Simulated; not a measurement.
Reactions of CH₇BOSi, SMILES `COB[SiH3]`.

Calculated with an electronic-structure code (gas phase, PBE0-D4/def2-TZVP geometries, no zero-point term in ΔE). CCSD(T)/CBS adds triple-zeta CCSD(T) − MP2 to the extrapolated MP2 energy (def2 sets, frozen cores). This one scheme is used for every species, atoms too. Open shells (•) are unrestricted, without spin–orbit coupling. Spin–orbit coupling would lower the free atoms: a little for B, C, O, Si. Elements past krypton have def2 core potentials. Bonds to Br, Sn are less sure, by a few kJ/mol each and by 10 to 20 or more in all where they break to atoms, as the def2 sets lack core-valence functions. Scalar relativity is left out up to krypton. Each species was taken in one conformer, which may not be the lowest.

Task: Order these by ΔE at CCSD(T)/CBS, lowest first. (Best estimate.)
A. `COB[SiH3]` + `C=N` → `C=NB[SiH3]` + CH₃OH
B. `COB[SiH3]` + HBr → `COBBr` + SiH₄
C. `COB[SiH3]` → B• + C• + 7 H• + O• + Si•
D. `COB[SiH3]` + `O[SiH](F)[SiH3]` → `CO[SiH](F)[SiH3]` + `OB[SiH3]`
E. `COB[SiH3]` + `C[CH](Cl)[SnH3]` → `C[CH]([SiH3])[SnH3]` + `COBCl`
F. `COB[SiH3]` → `[CH2]` (triplet) + `OB[SiH3]`
G. `COB[SiH3]` + `[SiH3]S` → `[SiH3]BS[SiH3]` + CH₃OH
H. `COB[SiH3]` + `NCCN` → `CNCCN` + `OB[SiH3]`

Result: E (-175.0 kJ/mol), B (-107.1 kJ/mol), H (-22.1 kJ/mol), D (+7.7 kJ/mol), A (+18.6 kJ/mol), G (+47.0 kJ/mol), F (+388.5 kJ/mol), C (+3863.3 kJ/mol).

Largest T1 diagnostic: 0.017, for `C=NB[SiH3]`.

Wall-clock times of runs on species here (2 to 15 atoms): PBE0-D4/def2-TZVP relaxation (18 runs), 2 s to 7.6 min each on 2 to 4 threads, plus one NVIDIA H100 GPU for one of the runs; PBE0-D4/def2-TZVP vibrational analysis (16 runs), 1.9 s to 5 min each on 2 to 4 threads. They ran on various AMD EPYC, Arm Neoverse and Intel Xeon processors (where recorded). Some hosts and some GPUs were shared, so the times are rough. The program was a development build.
